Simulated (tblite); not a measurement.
What does the GFN2-xTB structure of `CC(C)[C-]1[CH]C=CC1` [radical] look like in three dimensions? (Charge -1 and doublet state.)

Z-matrix in Å and degrees, rows numbered from 1:
```
C 
C   1  1.5440
C   2  1.5428  1  108.25
C   2  1.4889  1  112.73  3  -125.39
C   4  1.3976  2  126.69  1  -116.89
C   5  1.3979  4  109.87  2   179.44
C   6  1.3881  5  109.57  4    -0.04
C   7  1.4975  6  109.52  5    -0.03
H   1  1.0880  2  109.76  3    63.03
H   1  1.0936  2  111.64  3   -57.22
H   1  1.0882  2  109.96  3  -178.02
H   2  1.1005  1  107.50  3   115.88
H   3  1.0935  2  111.56  1    57.64
H   3  1.0882  2  109.83  1   178.30
H   3  1.0881  2  109.89  1   -62.70
H   5  1.0847  4  124.63  2    -0.63
H   6  1.0855  5  125.26  4   179.89
H   7  1.0823  6  127.20  5  -179.97
H   8  1.1217  4  112.94  2   -58.11
H   8  1.1213  4  113.00  2    59.24
```

The 8 C–C bonds span 1.388 Å (C6=C7, drawn double in one of several resonance forms) to 1.544 Å (C1–C2, drawn single), a spread of 0.156 Å. C7 (carbon bonded to 2 C and H) is planar (angles 127.2°, 123.3° and 109.5°, sum 360.0°, 0.00 Å off the plane of its three neighbours). C5 (carbon bonded to 2 C and H) is planar (angles 125.5°, 124.6° and 109.9°, sum 360.0°, 0.00 Å off the plane of its three neighbours). The 5-membered ring C4–C5–C6–C7–C8 has internal angles of 102.3° to 109.9°; it is planar, 0.00 Å rms from its mean plane, widest ring torsion 0°.

The geometry is computed with GFN2-xTB (gas phase). This method treats the open shell by occupation alone, without spin polarisation.

Its GFN2-xTB frequencies are all real (lowest 27 cm⁻¹). Whether the extra electron is bound in the gas phase wasn't checked; a finite basis holds it in any case. Torsions: C1–C2–C4–C5 -117°.

One conformer stands for the species.

Wall time of the runs with 20 atoms in the input: GFN2-xTB harmonic vibrations run, 0.53 s; GFN2-xTB geometry optimisation, 0.75 s. They ran on one thread of Arm Neoverse V2. The times give a sense of scale, and aren't a controlled comparison. The hosts were shared, so the times are rough.
